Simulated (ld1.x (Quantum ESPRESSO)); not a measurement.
**K: excitation energies, all-electron against ultrasoft**

| Quantity | Value |
| --- | --- |
| Element | K |
| Generator | ld1.x (Quantum ESPRESSO) 7.5 |
| Type | ultrasoft |
| Functional | PBE |
| Relativity | non-relativistic |
| Frozen core | [Ne] |
| Valence charge | 9 |
| Reference configuration | 3s2 3p6 3d0 4s0 4p0 (charge +1) |
| Partial waves | 3s (bound): rcut 2.35, rcutus 2.65 bohr; 4s (bound, empty): rcut 2.35, rcutus 2.65 bohr; 3p (bound): rcut 1.95, rcutus 2.50 bohr; 4p (bound, empty): rcut 1.95, rcutus 2.50 bohr; 3d (bound, empty): rcut 2.55, rcutus 3.00 bohr; 3d channel at 4.5 Ry: rcut 2.55, rcutus 3.00 bohr |
| Local potential | all-electron potential smoothed inside 2.95 bohr (lloc = -2) |
| Core correction | a·sin(br)/r model core inside 2.05 bohr |
| Augmentation charge | PSQ, radius 2.25 bohr |

Energies are relative to the spin-unpolarised reference configuration 3s2 3p6 3d0 4s0 4p0; without spin polarisation the order of configurations can differ from experiment. Not all tests gave a result: test run stopped at test 4 of 7 (negative rho). The frozen-core shift is the all-electron ΔE with the core orbitals held at their reference shape minus the fully relaxed ΔE.

```tsv
valence configuration	charge	ΔE all-electron (eV)	error AE − PS (meV)	frozen-core shift (meV)
3s2 3p6 3d0 4s1 4p0	0	-4.297	-1.2	0.0
3s2 3p6 3d0 4s0.5 4p0	+0.5	-2.661	-0.5	0.0
3s2 3p6 3d0 4s0 4p1	0	-2.761	-0.5	0.0
```

Timing: the run behind this took 1.3 s (wall time) on one thread (processor not recorded).
